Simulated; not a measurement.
Reactions of C₅H₁₂O₂Si, SMILES `C=CC[SiH](OC)OC`.

Computed with an electronic-structure code on PBE0-D4/def2-TZVP structures; ΔE is electronic, products minus reactants. CCSD(T)/CBS adds triple-zeta CCSD(T) − MP2 to the extrapolated MP2 energy (def2 sets, frozen cores). This one scheme is used for every species. DFT in def2-TZVPP. B3LYP here is the variant with VWN-RPA as its local correlation; programs differ in this. Elements past krypton have def2 core potentials. For Br, I outer-core shells are correlated without core-valence functions, which leaves a few kJ/mol of doubt a bond. Scalar relativity is left out up to krypton. Each species was taken in one conformer, which may not be the lowest.

```tsv
reaction	HF/CBS(def2) (eV)	MP2/CBS(def2) (eV)	PBE-D4 (eV)	B3LYP-D4 (eV)	CCSD(T)/CBS(def2) (eV)
`C=CC[SiH](OC)OC` + `N#[C][Al]([Cl])[Cl]` → `CO[SiH](C#N)OC` + `C=C[CH2][Al]([Cl])[Cl]`	0.24	0.10	0.08	0.17	0.16
`C=CC[SiH](OC)OC` + `FC(Cl)Br` → `CO[SiH](Br)OC` + `C=CCC(F)Cl`	-1.75	-1.61	-1.37	-1.47	-1.57
`C=CC[SiH](OC)OC` + `CCCI` → `CO[SiH](I)OC` + `C=CCCCC`	-1.03	-1.02	-0.93	-0.93	-0.96
`C=CC[SiH](OC)OC` + HI → `CO[SiH](I)OC` + `C=CC`	-1.08	-1.14	-1.00	-1.00	-1.04
`C=CC[SiH](OC)OC` → `CO[Si]OC` + `C=CC`	1.43	1.66	1.37	1.38	1.53
`C=CC[SiH](OC)OC` + H–F → `CO[SiH](F)OC` + `C=CC`	-2.05	-1.61	-1.53	-1.69	-1.64
```

Largest T1 diagnostic: 0.014, for `CO[Si]OC`.

Wall times of runs on species here (2 to 20 atoms): PBE0-D4/def2-TZVPP single point (15 runs), 0.15 to 11 s each on 2 to 4 threads, plus one NVIDIA H100 GPU for 6 of the runs; PBE0-D4/def2-TZVP vibrational analysis (8 runs), 1.2 s to 5 min each on 2 to 4 threads. They ran on various AMD EPYC and Arm Neoverse processors (where recorded). Some hosts and some GPUs were shared, and the program was a development build.
